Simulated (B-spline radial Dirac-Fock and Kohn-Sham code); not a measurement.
## Form factor and incoherent scattering function of Lr⁷⁺

System: lawrencium as Lr⁷⁺, [Rn] 5f10.

Input file task.json (cfg lists n, l and occupation; rrms is the nuclear radius in fm):

```json
{"items": [{
  "Z": 103,
  "q": 7,
  "cfg": [[1, 0, 2], [2, 0, 2], [2, 1, 6], [3, 0, 2], [3, 1, 6], [3, 2, 10], [4, 0, 2], [4, 1, 6], [4, 2, 10], [4, 3, 14], [5, 0, 2], [5, 1, 6], [5, 2, 10], [5, 3, 10], [6, 0, 2], [6, 1, 6]],
  "A": 266,
  "rrms": 5.9465,
  "do": ["scatter"],
  "s": [0.0, 0.07, 0.09, 0.11, 0.14, 0.18, 0.22, 0.27, 0.34, 0.42, 0.52, 0.65, 0.8, 1.0, 1.24, 1.53, 1.9, 2.36, 2.93, 3.64, 4.52, 5.61, 6.96],
  "pz": [0, 0.1, 0.2, 0.3, 0.4, 0.5, 0.6, 0.8, 1.0, 1.2, 1.4, 1.6, 1.8, 2.0, 2.5, 3.0, 4.0, 5.0, 7.0, 10.0, 15.0, 20.0, 30.0, 40.0, 60.0, 100.0],
  "hv_scatter": [2000, 10000, 17479.3, 20000, 50000, 100000, 500000, 1000000]
}]}
```

Command: `python xray_run.py task.json out`

Calculated with an atomic code on a B-spline grid, using Dirac-Fock orbitals of the configuration average with a finite nucleus. f₀ is the Fourier transform of the spherical electron density, S the Waller-Hartree incoherent function, and s = sin θ/λ.

| s (Å⁻¹) | f₀ | S |
| --- | --- | --- |
| 0 | 96.000 | 0.000 |
| 0.07 | 94.733 | 1.227 |
| 0.09 | 93.930 | 1.969 |
| 0.11 | 92.951 | 2.839 |
| 0.14 | 91.190 | 4.316 |
| 0.18 | 88.388 | 6.464 |
| 0.22 | 85.210 | 8.662 |
| 0.27 | 80.943 | 11.347 |
| 0.34 | 74.870 | 14.925 |
| 0.42 | 68.349 | 18.793 |
| 0.52 | 61.293 | 23.246 |
| 0.65 | 53.935 | 28.359 |
| 0.8 | 47.354 | 33.633 |
| 1 | 40.633 | 39.904 |
| 1.24 | 34.505 | 46.397 |
| 1.53 | 28.706 | 52.710 |
| 1.9 | 22.837 | 58.555 |
| 2.36 | 17.713 | 64.150 |
| 2.93 | 14.200 | 69.970 |
| 3.64 | 11.776 | 75.649 |
| 4.52 | 9.273 | 80.383 |
| 5.61 | 6.830 | 84.179 |
| 6.96 | 5.246 | 87.341 |

f₀ starts at the number of electrons, 96, and has fallen to half at s ≈ 0.79 Å⁻¹. The sum of ⟨r²⟩ over the electrons is 35.70 bohr².
